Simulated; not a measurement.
The same molecule with X = O, Se, Te. PBE0-D4/def2-TZVP geometries, multiplicity 1. Each molecule was computed in one conformer, which needn't be the lowest.

Elements past krypton have def2 core potentials. Scalar relativity is left out up to krypton.

```
 X               molecule  mean X–H bond length / Å  mean X–In bond length / Å  HOMO–LUMO gap (PBE0/def2-TZVPP) / eV  HOMO energy (B3LYP/def2-TZVPP) / eV  HOMO energy (PBE/def2-TZVPP) / eV
Se  `[CH3][In]([F])[SeH]`                     1.470                      2.488                                  6.02                                -7.09                              -6.19
Te  `[CH3][In]([F])[TeH]`                     1.657                      2.676                                  5.40                                -6.63                              -5.82
```

(1) Give the row for X = O, `[CH3][In]([OH])[F]`. (Best estimate.)

## Answers

(1) The program gave:
```
X              molecule  mean X–H bond length / Å  mean X–In bond length / Å  HOMO–LUMO gap (PBE0/def2-TZVPP) / eV  HOMO energy (B3LYP/def2-TZVPP) / eV  HOMO energy (PBE/def2-TZVPP) / eV
O  `[CH3][In]([OH])[F]`                     0.960                      1.973                                  7.18                                -8.26                              -6.99
```

From O to Te the mean X–H bond length rises at each step, by 0.697 Å in all; the mean X–In bond length rises at each step, by 0.703 Å in all; the HOMO–LUMO gap (PBE0/def2-TZVPP) falls at each step, by 1.78 eV in all; the HOMO energy (B3LYP/def2-TZVPP) rises at each step, by 1.63 eV in all; the HOMO energy (PBE/def2-TZVPP) rises at each step, by 1.17 eV in all. Bonds lengthen as the atom grows down the group.

B3LYP here is the variant with VWN-RPA as its local correlation; programs differ in this.

Spin–orbit coupling is left out; it splits and shifts lone-pair levels of the heavy atoms by tenths of an eV.

Positive LUMOs are unbound, so they and the gaps depend on the basis.

Wall times of runs on species here (8 atoms): PBE0-D4/def2-TZVPP single point (3 runs), 3.1 to 3.3 s each; PBE0-D4/def2-TZVP relaxation (3 runs), 24 to 33 s each; PBE0-D4/def2-TZVP vibrational analysis (3 runs), 1.9 to 2.3 min each. They ran on 2 to 4 threads (processor not recorded). The program was a development build.
